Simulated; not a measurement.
`F[SiH2]C(F)[SiH3]` + SiH₄ → `FC([SiH3])[SiH2][SiH3]` + H–F  (formal exchange of groups at the Si–F bond)

Gas-phase electronic energies from the program, PBE0-D4/def2-TZVP geometries. CBS: MP2 limit from def2 TZ/QZ plus the TZ coupled-cluster correction, frozen cores. This one scheme is used for every species. One conformer a species, not always the lowest.

`F[SiH2]C(F)[SiH3]`:

Z-matrix (Å, degrees):
```
Si
C 1 1.885
F 1 1.601 2 107.6
H 1 1.481 2 110.5 3 -118.3
H 1 1.482 2 110.5 3 118.5
Si 2 1.896 1 116.0 3 62.5
F 2 1.411 1 105.9 3 -176.2
H 2 1.098 1 109.2 3 -60.6
H 6 1.485 2 109.5 1 56.2
H 6 1.486 2 107.8 1 -63.3
H 6 1.484 2 109.7 1 176.7
```

SiH₄:

Z-matrix (Å, degrees):
```
Si
H 1 1.485
H 1 1.485 2 109.5
H 1 1.485 2 109.5 3 -120.0
H 1 1.485 2 109.5 3 120.0
```

`FC([SiH3])[SiH2][SiH3]`:

Cartesian coordinates in Å:
```
F -0.228 2.126 -0.043
C 0.360 1.103 0.725
Si -0.970 0.327 1.829
Si 1.252 -0.103 -0.446
Si -0.219 -1.052 -2.001
H 1.116 1.572 1.369
H -2.017 -0.303 0.986
H -1.585 1.368 2.690
H -0.321 -0.709 2.675
H 2.339 0.627 -1.155
H 1.868 -1.164 0.400
H 0.556 -1.887 -2.958
H -0.934 0.009 -2.755
H -1.217 -1.916 -1.316
```

H–F:

Cartesian coordinates in Å:
```
F 0.273 -0.323 -0.181
H -0.273 0.323 0.181
```

```
                 species  CCSD/CBS(def2) energy (Eh)
     `F[SiH2]C(F)[SiH3]`                  -819.41243
                    SiH₄                  -291.45922
`FC([SiH3])[SiH2][SiH3]`                 -1010.43140
                     H–F                  -100.38944
```

(1) Work out ΔE.

Largest T1 diagnostic among the species: 0.013.

Results:

(1) ΔE = (-1010.43140) + (-100.38944) − (-819.41243) − (-291.45922) = 0.05081 Eh = +1.38 eV. CCSD(T)/CBS gives +1.33 eV.

In def2-TZVPP, CCSD(T) changes the Hartree–Fock value by −0.39 eV (the triples alone add −0.05 eV) and MP2 changes it by −0.34 eV. The D4 term adds −0.12 eV with B3LYP and −0.07 eV with PBE0; it sums over pairs of atoms, weighted by their polarisabilities, and B3LYP, whose exchange is more repulsive, gets the larger term.

B3LYP here is the variant with VWN-RPA as its local correlation; programs differ in this.

Wall times of runs on species here (2 to 14 atoms): PBE0-D4/def2-TZVPP single point (4 runs), 0.15 to 3.3 s each on 2 to 4 threads, plus one NVIDIA H100 GPU for one of the runs; CCSD(T)/def2-TZVPP single point (4 runs), 0.25 s to 3.3 min each on 2 to 4 threads, plus one NVIDIA H100 GPU for one of the runs; PBE0-D4/def2-TZVP vibrational analysis (2 runs), 1.2 to 9 s each on 2 threads; PBE0-D4/def2-TZVP relaxation (4 runs), 0.76 to 30 s each on 2 to 4 threads, plus one NVIDIA H100 GPU for one of the runs. They ran on AMD EPYC 7R13 or Arm Neoverse V1 (where recorded). Some hosts and some GPUs were shared, and the program was a development build.
